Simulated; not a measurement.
A set of 12 reactions (ligand exchange), with CCSD(T)/CBS values in kJ/mol:

```tsv
reaction	ΔE
`C[SiH2][GaH][NH2]` + `CSS` → `C[SiH2]SSC` + `[NH2][GaH2]`	-50.8
`O[SiH](O)[SiH2]Cl` + HCl → `O[SiH](Cl)[SiH2]Cl` + H₂O	-2.7
`[OH][Hf]([F])([F])[I]` + H–F → `[F][Hf]([F])([F])[I]` + H₂O	-35.7
`[SiH3][N]([SiH3])[ZnH]` + `O[SiH3]` → `[SiH3][O][ZnH]` + `[SiH3]N[SiH3]`	-25.8
`CO[SiH](C)N` + H–F → `CO[SiH](C)F` + NH₃	-96.6
`C[SiH](C)[SeH]` + CH₃OH → `CO[SiH](C)[SeH]` + CH₄	-108.0
`CO[SiH](C)N` + `O[SiH3]` → `CO[SiH](N)O[SiH3]` + CH₄	-141.1
`C[SiH2][Se][SiH3]` + `C[SiH](S)Cl` → `C[SiH2]S[SiH](C)Cl` + `[SiH3][SeH]`	1.0
`C[SiH2][GaH][NH2]` + `O[SiH3]` → `[NH2][GaH][O][SiH3]` + `C[SiH3]`	-65.3
`O[SiH](O)[SiH2]Cl` + `O[SiH](F)F` → `O[SiH](O)O[SiH](F)F` + `[SiH3]Cl`	-149.7
`[CH3][Al]([CH3])[InH2]` + HCl → `[Cl][InH2]` + `[CH3][AlH][CH3]`	-88.1
`BN(C=C)CC` + `CBNC` → `BN(C)BC` + `C=CNCC`	54.8
```

Program: an electronic-structure code. Geometries: PBE0-D4/def2-TZVP. ΔE: electronic, gas phase. CBS: MP2 limit from def2 TZ/QZ plus the TZ coupled-cluster correction, frozen cores. This one scheme is used for every species. DFT in def2-TZVPP. B3LYP here is the variant with VWN-RPA as its local correlation; programs differ in this. Elements past krypton have def2 core potentials. For Ga, Hf, I, In, Se outer-core shells are correlated without core-valence functions, which leaves a few kJ/mol of doubt a bond. Scalar relativity is left out up to krypton. One conformer a species, not always the lowest.

Problem. Give the mean, mean absolute and largest difference (level minus CCSD(T)/CBS, kJ/mol) for: PBE0-D4, B3LYP-D4, ωB97X-V, B2PLYP, PBE, r2SCAN, PBE0, B3LYP, SCS-MP2/def2-TZVPP, CCSD/def2-TZVPP, CCSD(T)/def2-TZVPP, MP2/def2-QZVPP, SCS-MP2/def2-QZVPP, HF/CBS(def2). (Estimate.)

Solution. The calculation gave: 
```tsv
level	mean	mean absolute	largest
PBE0-D4	4.0	5.8	17.8
B3LYP-D4	-1.8	3.1	-5.6
ωB97X-V	-1.9	3.6	-7.4
B2PLYP	-2.6	4.1	-7.5
PBE	6.8	9.5	29.7
r2SCAN	-1.2	3.2	-9.4
PBE0	4.2	6.3	17.7
B3LYP	-1.5	5.3	-10.9
SCS-MP2/def2-TZVPP	-3.4	4.5	-15.3
CCSD/def2-TZVPP	-0.8	3.0	7.8
CCSD(T)/def2-TZVPP	0.4	1.9	6.3
MP2/def2-QZVPP	-2.2	3.3	-9.8
SCS-MP2/def2-QZVPP	-4.1	4.5	-13.4
HF/CBS(def2)	-13.5	15.8	-32.4
```

The largest T1 diagnostic in the set is 0.016, for `[SiH3][O][ZnH]` (customary mark 0.02).

CCSD(T)/CBS is a level of theory with its own doubt, and the functionals carry their triple-zeta basis error, so these figures describe this set and don't rank the functionals.

Wall-clock times of runs on species here (2 to 16 atoms): PBE0-D4/def2-TZVPP single point (39 runs), 0.15 to 8.5 s each on 2 to 4 threads, plus one NVIDIA H100 GPU for 6 of the runs; wB97X-V/def2-TZVPP single point (39 runs), 0.4 to 13 s each on 2 to 4 threads, plus one NVIDIA H100 GPU for 6 of the runs; PBE0-D4/def2-TZVP relaxation (39 runs), 0.65 s to 2.2 min each on 2 to 4 threads, plus one NVIDIA H100 GPU for 6 of the runs; PBE0-D4/def2-TZVP vibrational analysis (33 runs), 0.8 s to 5.8 min each on 2 to 4 threads, plus one NVIDIA H100 GPU for 2 of the runs. They ran on various AMD EPYC and Arm Neoverse processors (where recorded). Some hosts and some GPUs were shared with other jobs. The program was a development build.
